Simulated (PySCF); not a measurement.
**33S chemical shifts**

PySCF calculation with shieldings: GIAO PBE0/pcSseg-1 and geometry from GFN2-xTB; a single conformation, non-relativistic, isolated molecule, fast rotation and ring inversion assumed for equivalent nuclei.

Shieldings were converted by a linear fit to measured shifts: 33S (scatter 33.3 ppm rms vs sulfate, solution or neat liquid). A few per cent of atoms miss by over 2 rms, more outside the fitted compound classes.

**Question.** Give the 33S shifts of `[SiH3]N[SiH2]S[SiH3]`, `CC(C)(C)[Si@H](F)S[SiH3]`, `CCC[Si@@H](Cl)SC(C)=S`.

**Answer.** 
| compound | environment | δ (ppm) |
| --- | --- | --- |
| [SiH3]N[SiH2]S[SiH3] | sulfur bonded to 2 Si | -615 |
| CC(C)(C)[Si@H](F)S[SiH3] | sulfur bonded to 2 Si | -578 |
| [CH3:1][CH2:2][CH2:3][Si@@H:4]([Cl:5])[S:6][C:7]([CH3:8])=[S:9] | S9: thione sulfur | 483 |
| [CH3:1][CH2:2][CH2:3][Si@@H:4]([Cl:5])[S:6][C:7]([CH3:8])=[S:9] | S6: sulfur bonded to C, Si | -62 |

**Question.** Order these by 33S shift, lowest first.
A. [SiH3]N[SiH2]S[SiH3]
B. FC(F)=C(F)c1cc2occc2s1
C. [SiH3]N([SiH3])[SiH2]S
D. C=C[C@@H](C)CS(=O)(=O)Cl
E. CC(C)(CS)[SiH2][SiH2]F
F. CP1(=N)CCSCC1

**Answer.** A (-615 ppm, sulfur bonded to 2 Si), C (-514 ppm, sulfur bonded to Si, H), E (-455 ppm, thiol sulfur), F (-289 ppm, sulfide sulfur), B (-191 ppm, aromatic ring sulfur), D (8 ppm, sulfonyl sulfur).

Cost: 9 timed runs behind this (PBE0/pcSseg-1 NMR shielding; inputs of 14 to 21 atoms) took 16 s to 2.7 min of wall time each (median 66 s), on one thread of various Arm Neoverse and Intel Xeon processors (where recorded). Some hosts were shared with other jobs.
